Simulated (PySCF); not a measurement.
An unknown is described by computed data only.

Elements present: C, H, O and Si. Monoisotopic mass: 146.0583 u.

| Quantity | Value |
| --- | --- |
| Triplet | lowest triplet excitation (Tamm–Dancoff): 6.98 eV [TDA CAM-B3LYP/def2-SVPD] |
| 13C NMR | chemical shifts (computed TMS as zero) by class: 79.3 (1 C), 69.4 (1 C), 19.7 (1 C), 9.9 (1 C), 8.7 (1 C) ppm [GIAO PBE0/pcSseg-1] |
| Valence photoelectron | vertical ionisation energy: 9.37 eV [ΔSCF CAM-B3LYP/def2-SVPD] |
| 1H NMR | chemical shifts (computed TMS as zero) by class: 4.33 (1 H), 4.22 (1 H), 4.00 (1 H), 3.90 (3 H), 3.82 (1 H), 3.16 (1 H), 2.90 (1 H), 0.97 (1 H), 0.85 (1 H), 0.60 (1 H), 0.51 (1 H), 0.31 (1 H) ppm [GIAO PBE0/pcSseg-1] |
| Dipole | 0.80 D [CAM-B3LYP/def2-SVPD] |
| UV, first state | lowest singlet excitation: 7.14 eV (174 nm, f = 0.010) [TDDFT CAM-B3LYP/def2-SVPD] |
| Rotational structure | rotational constants A, B, C: 2.826, 0.794, 0.657 GHz [PBE0-D3(BJ)/def2-SVP] |
| NMR, other nuclei | isotropic shieldings of nuclei other than C and H, by class: 276 (1 O), 392 (1 Si), 419 (1 Si) ppm [GIAO PBE0/pcSseg-1] |
| UV, strongest line | among the 10 lowest singlet transitions: S6 at 7.93 eV (156 nm, f = 0.054) [TDDFT CAM-B3LYP/def2-SVPD] |

Electronic properties: PySCF, gas phase, density fitting. Levels stand in brackets. One conformer (not necessarily the lowest) at the PBE0-D3(BJ)/def2-SVP geometry, without solvent, vibrations or thermal averaging. Each NMR value is the plain mean over a class of atoms that symmetry, rotation or inversion makes alike.

Question: Which formula fits the mass and the elements?

Answer: C5H14OSi2 (calculated 146.0583). No other formula that holds each of these elements comes within 0.0003 u with a fitting electron parity and a possible valence count.

Question: Propose a structure and show how it fits.

Answer: Numbering: `[SiH3:1][CH2:2][C@@H:3]1[CH2:4][O:5][CH2:6][CH2:7][SiH2:8]1`. Its formula, C5H14OSi2, gives 1 degree of unsaturation: 1 ring and 0 π bonds in the structure found. 5 carbons fall into 5 classes; from least to most shielded: ring sp3 carbon bound to oxygen [C4] (79.3 ppm), ring sp3 carbon bound to oxygen [C6] (69.4 ppm), ring sp3 carbon bound to silicon [C3] (19.7 ppm), ring sp3 carbon bound to silicon [C7] (9.9 ppm), chain sp3 carbon bound to silicon [C2] (8.7 ppm). Hydrogen classes from least to most shielded: 1 H on an SiH2 silicon, Si8 (4.33 ppm), 1 H on an sp3 carbon bound to oxygen, C6 (4.22 ppm), 1 H on an sp3 carbon bound to oxygen, C4 (4.00 ppm), 3 H on an SiH3 silicon, Si1 (3.90 ppm), 1 H on an SiH2 silicon, Si8 (3.82 ppm), 1 H on an sp3 carbon bound to oxygen, C6 (3.16 ppm), 1 H on an sp3 carbon bound to oxygen, C4 (2.90 ppm), 1 H on an sp3 carbon bound to silicon, C7 (0.97 ppm), 1 H on an sp3 carbon bound to silicon, C3 (0.85 ppm), 1 H on an sp3 carbon bound to silicon, C2 (0.60 ppm), 1 H on an sp3 carbon bound to silicon, C7 (0.51 ppm), 1 H on an sp3 carbon bound to silicon, C2 (0.31 ppm). The other shieldings belong to: 276 ppm, cyclic ether oxygen [O5]; 392 ppm, SiH2 silicon [Si8]; 419 ppm, SiH3 silicon [Si1]. The first electron is taken from the HOMO, whose largest Löwdin shares are 0.41 on the cyclic ether oxygen, 0.12 on an sp3 carbon bound to silicon, 0.10 on an sp3 carbon bound to oxygen and 0.06 on an sp3 carbon bound to silicon. The optimised geometry has point group C1 and is an asymmetric top. Structure: `[SiH3]C[C@@H]1COCC[SiH2]1`. Computed isomers that give other values at the same levels: `CCO[Si@@H](C)/C=C/[SiH3]` (lowest singlet excitation: 5.81 eV (213 nm, f = 0.002)); `C=CC[Si](C)(C)O[SiH3]` (lowest singlet excitation: 6.62 eV (187 nm, f = 0.175)); `C=C(C)[Si@@](O)([SiH3])CC` (lowest singlet excitation: 6.25 eV (198 nm, f = 0.128)). The assignments are read from this structure; whether some other isomer fits the data as well wasn't checked. The mirror image fits equally.

Wall-clock times with 22 atoms in the input: PBE0/pcSseg-1 NMR shielding, 53 s; PBE0-D3(BJ)/def2-SVP geometry optimisation, 2.6 min; TDDFT CAM-B3LYP/def2-SVPD (4 runs), 5.9 to 18 min each. They ran on one thread of Arm Neoverse N1 or Arm Neoverse V1 (where recorded). The times give a sense of scale, and aren't a controlled comparison. Some hosts were shared, so the times are rough.
